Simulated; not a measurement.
Start from `B[SiH](C)S` and change one atom or group to get `CS[SiH](C)S`.

PBE0-D4/def2-TZVP geometries, multiplicity 1. Each molecule was computed in one conformer, which needn't be the lowest.

| property | `B[SiH](C)S` |
| --- | --- |
| size of the dipole moment (PBE/def2-TZVPP) / D | 1.61 |
| LUMO energy (ωB97M-V/def2-TZVPP) / eV | -0.54 |
| size of the dipole moment (ωB97M-V/def2-TZVPP) / D | 1.58 |
| HOMO energy (B3LYP/def2-TZVPP) / eV | -6.98 |
| size of the dipole moment (B3LYP/def2-TZVPP) / D | 1.58 |
| HOMO energy (PBE/def2-TZVPP) / eV | -6.02 |

(1) Give the same properties after the change, and the shifts. (Best estimate.)

Answers

(1) The calculation gave: 
```json
{"property": "size of the dipole moment (PBE/def2-TZVPP) / D", "`CS[SiH](C)S`": "1.21", "shift": "-0.40"}
{"property": "LUMO energy (ωB97M-V/def2-TZVPP) / eV", "`CS[SiH](C)S`": "2.08", "shift": "2.62"}
{"property": "size of the dipole moment (ωB97M-V/def2-TZVPP) / D", "`CS[SiH](C)S`": "1.19", "shift": "-0.39"}
{"property": "HOMO energy (B3LYP/def2-TZVPP) / eV", "`CS[SiH](C)S`": "-6.67", "shift": "0.31"}
{"property": "size of the dipole moment (B3LYP/def2-TZVPP) / D", "`CS[SiH](C)S`": "1.18", "shift": "-0.40"}
{"property": "HOMO energy (PBE/def2-TZVPP) / eV", "`CS[SiH](C)S`": "-5.71", "shift": "0.31"}
```

With PBE0 the HOMO rises by 0.33 eV and the LUMO rises by 2.70 eV, so the gap widens by about 2.37 eV. PBE moves the HOMO by 0.31 eV and ωB97M-V by 0.36 eV. The zero-point energy changes by 52.8 kJ/mol with +6 modes. Dipoles are sizes alone; their direction can turn.

B3LYP here is the variant with VWN-RPA as its local correlation; programs differ in this.

Positive LUMOs are unbound, so they and the gaps depend on the basis.

Wall-clock times of runs on species here (11 to 13 atoms): PBE0-D4/def2-TZVPP single point (2 runs), 4.8 to 8.5 s each; B97M-V/def2-TZVPP single point (2 runs), 13 to 23 s each; wB97M-V/def2-TZVPP single point (2 runs), 17 to 31 s each; PBE0-D4/def2-TZVP relaxation (2 runs), 45 s to 1.8 min each; PBE0-D4/def2-TZVP vibrational analysis (2 runs), 4 to 5.8 min each. They ran on 2 to 4 threads of Arm Neoverse N1 or Arm Neoverse V1. The hosts were shared with other jobs. The program was a development build.
